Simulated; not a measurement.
Charge is removed step by step from the 7s level of neutral roentgenium, starting from [Rn] 5f14 6d10 7s1. Calculated with a radial shooting solver on a logarithmic mesh with Libxc functionals: scalar-relativistic Kohn-Sham, SCAN, spin-unpolarised, spherical densities, finite nucleus; meta-GGA in the generalised Kohn-Sham scheme; Fermi nuclear charge, rms radius 6.05 fm (estimated from 0.836 A^(1/3) + 0.57 fm).

removed (e)	E - E(0) (eV)	eigenvalue (eV)
0	0.000	-8.723
0.1	0.910	-9.480
0.2	1.895	-10.241
0.3	2.957	-11.008
0.4	4.096	-11.778
0.5	5.311	-12.553
0.6	6.608	-13.333
0.7	7.979	-14.116
0.8	9.428	-14.904
0.9	10.956	-15.696

The mean slope of the eigenvalue, de/dn, is 7.75 eV per electron.

Run times: 10 timed runs behind this took 0.22 to 0.23 s of wall time each (median 0.22 s), on one thread (processor not recorded).
